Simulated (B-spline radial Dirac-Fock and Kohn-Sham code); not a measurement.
Compton profile of Mt⁷²⁺

System: the Mt⁷²⁺ ion, [Kr] 4d1 (predicted ground configuration).

The run's input, task.json:

```json
{"items": [{
  "Z": 109,
  "q": 72,
  "cfg": [[1, 0, 2], [2, 0, 2], [2, 1, 6], [3, 0, 2], [3, 1, 6], [3, 2, 10], [4, 0, 2], [4, 1, 6], [4, 2, 1]],
  "A": 277,
  "rrms": 6.0196,
  "do": ["scatter"],
  "s": [0.0, 0.05, 0.1, 0.15, 0.2, 0.25, 0.3, 0.35, 0.4, 0.45, 0.5, 0.6, 0.7, 0.8, 0.9, 1.0, 1.1, 1.2, 1.4, 1.6, 1.8, 2.0, 2.5, 3.0, 3.5, 4.0, 5.0, 6.0],
  "pz": [0, 0.1, 0.14, 0.2, 0.27, 0.38, 0.53, 0.75, 1.0, 1.5, 2.0, 2.8, 4.0, 5.6, 7.8, 11.0, 15.0, 21.0, 30.0, 41.0, 58.0],
  "hv_scatter": [1000, 8047.8, 17479.3, 20000, 50000, 100000, 200000, 500000]
}]}
```

Run with: `python xray_run.py task.json out`

The computed values come from a radial B-spline solver: the impulse approximation on Dirac-Fock orbitals of the configuration average with a finite nucleus. pz is in atomic units of momentum; subshell profiles are per electron, for a selection of subshells; open shells are spread over both j values by their weights.

```
  pz  J total   J 3s1/2   J 3d5/2   J 4d3/2   J 4d5/2
   0    1.067    0.0438    0.0199    0.0381    0.0391
0.75    1.064    0.0435    0.0199    0.0381    0.0391
   1    1.061    0.0434    0.0199    0.0381    0.0391
 1.5    1.053    0.0428    0.0199    0.0381    0.0391
   2    1.043    0.0421    0.0199    0.0381    0.0391
 2.8    1.019    0.0407    0.0199    0.0380    0.0391
   4   0.9684    0.0377    0.0199    0.0378    0.0388
 5.6   0.8771    0.0326    0.0199    0.0368    0.0376
 7.8   0.7337    0.0249    0.0198    0.0325    0.0327
  11   0.5617    0.0147    0.0191    0.0206    0.0199
  15   0.4306   0.00676    0.0171   0.00761   0.00693
  21   0.2867   0.00350    0.0120   0.00255   0.00270
  30   0.1475   0.00317   0.00520   0.00214   0.00215
  41  0.07435   0.00157   0.00150  0.000887  0.000781
  58  0.03141  0.000270  0.000221  0.000160  0.000120
```

J(0) = 1.067. The 4p3/2 subshell gives the largest part, 20 %.

Mean momentum ⟨p⟩ by subshell (a.u.): 1s1/2 163, 2s1/2 57.6, 2p1/2 73.4, 2p3/2 50.7, 3s1/2 27.7, 3p1/2 32.7, 3p3/2 26.2, 3d3/2 31.2, 3d5/2 29.6, 4s1/2 16.6, 4p1/2 18.6, 4p3/2 16.2, 4d3/2 18.4, 4d5/2 17.8.
